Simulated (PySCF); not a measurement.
C2H6BP.
Structure used (PBE0-D3(BJ)/def2-SVP), in Å, numbered top down from 1:
```xyz
10
C2H6BP angstrom
C      2.378   -0.468    0.084
C      1.359    0.194    0.178
B      0.013    0.974    0.274
P     -1.312   -0.366   -0.232
H      3.293   -1.026    0.011
H     -0.337    1.303    1.397
H     -0.153    1.857   -0.553
H     -2.677    0.014   -0.253
H     -1.174   -0.941   -1.517
H     -1.372   -1.532    0.567
```

The closed-shell ground state was solved at several levels (PySCF, density fitting, gas phase, non-relativistic).

| level | basis functions | HOMO (eV) | LUMO (eV) | gap (eV) | dipole (D) |
| --- | --- | --- | --- | --- | --- |
| PBE0/pcSseg-1 | 105 | -7.05 | 0.07 | 7.12 | 4.67 |
| mPW1PW91/pcSseg-2 | 235 | -7.12 | -0.14 | 6.98 | 4.48 |

(1) Estimate the row for CAM-B3LYP/def2-SVPD, a basis of 132 functions; the other rows only guide the guess.

(2) Over all these levels, which gives the widest orbital gap and which the narrowest?

(3) How far do the dipole and the HOMO energy spread over the levels?

Results:

(1) HOMO -8.43 eV, LUMO 0.67 eV, gap 9.10 eV, dipole 4.50 D.

(2) CAM-B3LYP/def2-SVPD (range-separated hybrid) has the widest, 9.10 eV, and mPW1PW91/pcSseg-2 (global hybrid, 25 % exact exchange) the narrowest, 6.98 eV. Functional and basis both differ between the two, so the spread mixes both effects.

(3) The dipole runs from 4.48 to 4.67 D (mean 4.55 D) and the HOMO from -8.43 to -7.05 eV.

Wall times with 10 atoms in the input: PBE0/pcSseg-1 NMR shielding, 5.2 s; mPW1PW91/pcSseg-2 NMR shielding, 15 s; TDDFT CAM-B3LYP/def2-SVPD, 32 s. They ran on one thread (processor not recorded). The times give a sense of scale, and aren't a controlled comparison.
